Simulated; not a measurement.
Question: Es IV, configuration [Rn] 5f10. Calculated with a radial shooting solver on a logarithmic mesh with Libxc functionals: scalar-relativistic Kohn-Sham, PBEsol, spin-unpolarised, spherical densities, finite nucleus; Fermi nuclear charge, rms radius 5.85 fm (estimated from 0.836 A^(1/3) + 0.57 fm). Some entries of the table are withheld. Estimate them.

| orbital | occ. | eigenvalue (hartree) | <r^2> (bohr^2) |
|---|---|---|---|
| 1s | 2 | -5107.208 | (1) |
| 2s | 2 | -983.7975 | 0.003127 |
| 2p | 6 | -794.9082 | 0.002917 |
| 3s | 2 | -254.9237 | (2) |
| 3p | 6 | -203.3595 | 0.02219 |
| 3d | 10 | (3) | 0.01861 |
| 4s | 2 | -68.42250 | 0.09112 |
| 4p | 6 | -51.62598 | 0.1086 |
| 4d | 10 | -36.45061 | 0.1175 |
| 4f | 14 | -21.00148 | 0.1117 |
| 5s | 2 | -16.50066 | 0.3730 |
| 5p | 6 | -11.12143 | 0.4806 |
| 5d | 10 | -5.94695 | 0.6495 |
| 6s | 2 | -3.19708 | (4) |
| 6p | 6 | -1.92345 | 2.769 |
| 5f | 10 | -1.24634 | 1.438 |
| 7s | 0 | -0.88383 | 9.707 |
| 6d | 0 | -0.86047 | 6.101 |
| 7p | 0 | (5) | (6) |

Answer: 
(1) 1s <r^2> (bohr^2): 0.0002115
(2) 3s <r^2> (bohr^2): 0.02006
(3) 3d eigenvalue (hartree): -163.5045
(4) 6s <r^2> (bohr^2): 1.779
(5) 7p eigenvalue (hartree): -0.61899
(6) 7p <r^2> (bohr^2): 15.49

Cost: the calculation behind this took 0.19 s of wall time on one thread (processor not recorded).
